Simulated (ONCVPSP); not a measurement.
An all-electron radial function and its pseudo partner (Ra)

Columns: radius, all-electron u(r) and pseudo u(r) of the 6p shell (level -16.18 eV) of radium in the configuration [Xe] 4f14 5d10 6s2 6p6 6d1 7s1; PBE, scalar-relativistic, ONCV scheme, ONCVPSP 4.0.1.

```
r (bohr)  all-electron  pseudo
   0.200        0.0863  0.0245
   0.400        0.0578  0.0943
   0.600       -0.3919  0.1995
   0.800       -0.3094  0.3257
   1.000        0.0410  0.4561
   1.200        0.3878  0.5749
   1.400        0.6314  0.6691
   1.600        0.7643  0.7303
   1.800        0.8095  0.7558
   2.000        0.7944  0.7474
   2.200        0.7424  0.7109
   2.400        0.6712  0.6541
   2.600        0.5927  0.5854
   2.800        0.5145  0.5123
   3.000        0.4409  0.4406
   3.200        0.3742  0.3742
   3.400        0.3153  0.3153
   3.600        0.2641  0.2641
   3.800        0.2202  0.2202
   4.000        0.1830  0.1830
   4.200        0.1516  0.1516
   4.400        0.1253  0.1253
   4.600        0.1034  0.1034
   4.800        0.0851  0.0851
   5.000        0.0700  0.0700
   5.200        0.0574  0.0574
```

(1) How many radial nodes do the two functions have?

(2) At about which radius was the pseudo-wave matched?

(3) Where does each function peak?

(4) Is the pseudo-wave norm-conserving?

Answers

(1) The all-electron 6p function has n − l − 1 = 4 (the table is too coarse to show those close to the nucleus); the pseudo-wave has 0, since the states of the same l below it are removed with the core.

(2) 3.45 bohr. The columns agree to 0.0005 from 3.00 bohr on; several derivatives are matched, so the curves merge somewhat inside the radius.

(3) Outermost all-electron maximum near 1.80 bohr, pseudo maximum near 1.80 bohr (to the table’s step).

(4) Yes: the ONCV scheme keeps the norm inside the radius equal to the all-electron one, which fixes the energy derivative of the logarithmic derivative at the level.

Cost: the ONCVPSP run behind this took 6.3 s on one thread (processor not recorded).
